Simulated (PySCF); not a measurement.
Computed with PySCF with PBE-D3(BJ)/def2-TZVP // TPSS-D3(BJ)/def2-SVP. All species are isolated molecules in the gas phase. One relaxed conformer stands for a flexible species; it need not be the lowest. 

Reference species: [Cu(H2O)(CH3)] (neutral, multiplicity 1).

The charge on the central atom (meta-Löwdin) is 0.29 e. The mean distance from the central atom to its bonded neighbours is 1.941 Å.

Changed species: [Cu(CO)(CN)] (L = CO, X = CN; the reference has L = H2O, X = CH3).

Predict the effect on the charge on the central atom (meta-Löwdin) and mean distance from the central atom to its bonded neighbours.

the charge on the central atom (meta-Löwdin) increases by 0.29 e, to 0.58 e; the mean distance from the central atom to its bonded neighbours falls by 0.099 Å, to 1.842 Å.
